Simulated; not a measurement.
The calcium ion Ca3+, configuration [He] 2s2 2p5.5 3s2 3p5.5 (fractional occupations, a model configuration).

All-electron calculation, Dirac Kohn-Sham, PBE, spin-unpolarised, spherical densities, finite nucleus; open shells are shared between the two j in proportion to 2j + 1; Fermi nuclear charge, rms radius 3.4776 fm. Program: a radial shooting solver on a logarithmic mesh with Libxc functionals.

Energy parts (Ry):
total: -1343.88500
kinetic: 1354.66949
electron-nucleus: -3143.08725
Hartree: 513.37525
exchange-correlation: -68.84250

Orbitals (lengths in bohr, moments of r in powers of bohr; r(max) is where P^2 peaks; r(90%) holds 90 % of the orbital's charge):
orbital,occ.,eigenvalue (Ry),r(90%),r(max),<r>
1s1/2,2,-294.7290,0.137,0.05027,0.07682
2s1/2,2,-34.10839,0.561,0.2983,0.3608
2p1/2,1.83333,-28.56725,0.530,0.2432,0.3217
2p3/2,3.66667,-28.28884,0.533,0.2452,0.3242
3s1/2,2,-5.99530,1.64,0.9648,1.103
3p1/2,1.83333,-4.55713,1.79,0.9972,1.172
3p3/2,3.66667,-4.52394,1.80,1.003,1.178

The highest occupied level is 3p3/2 at -61.551 eV. The electron density at the nucleus is 6179 e/bohr^3. Summed over all electrons, <r^2> = 12.71 bohr^2, which gives a Langevin (diamagnetic) susceptibility term of -10.1 x 10^-6 cm^3/mol.

The calculation behind this took 0.08 s on one thread of Arm Neoverse N1. The host was shared, so the time is rough.
